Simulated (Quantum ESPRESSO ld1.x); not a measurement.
Problem. The table gives one normalised radial function P(r) = r R(r) (large component) of Cm+ in [Xe] 4f14 5d10 5f7 6s1.5 6p6 7s2 7p0.5 (r in bohr). Calculated with ld1.x of Quantum ESPRESSO 7.5: Dirac Kohn-Sham, revPBE, spin-unpolarised, spherical densities, point nucleus; open shells fill j = l - 1/2 first.

r	P
0.00226	0.0098
0.003137	0.0134
0.004355	0.0186
0.005998	0.0254
0.008326	0.0347
0.01156	0.0457
0.01605	0.0563
0.0221	0.0614
0.03067	0.0524
0.04258	0.0200
0.05911	-0.0341
0.0814	-0.0796
0.113	-0.0658
0.1569	0.0298
0.2178	0.1156
0.2999	0.0526
0.4163	-0.1216
0.5779	-0.1466
0.7958	0.0719
1.105	0.2688
1.534	0.1528
2.129	-0.2095
2.932	-0.5137
4.07	-0.5546
5.65	-0.3437
7.843	-0.1248
10.8	-0.0231
14.99	-0.0016

Which n and l does it have? It may be an empty orbital.

Solution. n = 7, l = 1: the number of nodes gives n - l - 1 = 5, the rise at small r points to l (for j = l - 1/2 the large component starts as r^gamma with gamma = sqrt(l^2 - (Z/c)^2) = 0.71 and the r^(l+1) term takes over further out; the orbital of l - 1 with the same j starts with the same power, but with a larger coefficient, and does not steepen), and the extent must fit the shell. The curve is that of 7p1/2; the two j differ most near the nucleus, where j = l - 1/2 has the larger amplitude, and in heavy atoms j = l - 1/2 is also the more compact. 7p1/2: eigenvalue -7.424 eV, 5 radial nodes at r = 0.0486, 0.144, 0.332, 0.730, 1.78 bohr, <r> = 4.10 bohr, 90 % of the charge inside 5.94 bohr.

Run time: the run behind this needed 2 s (wall time) on one thread (processor not recorded).
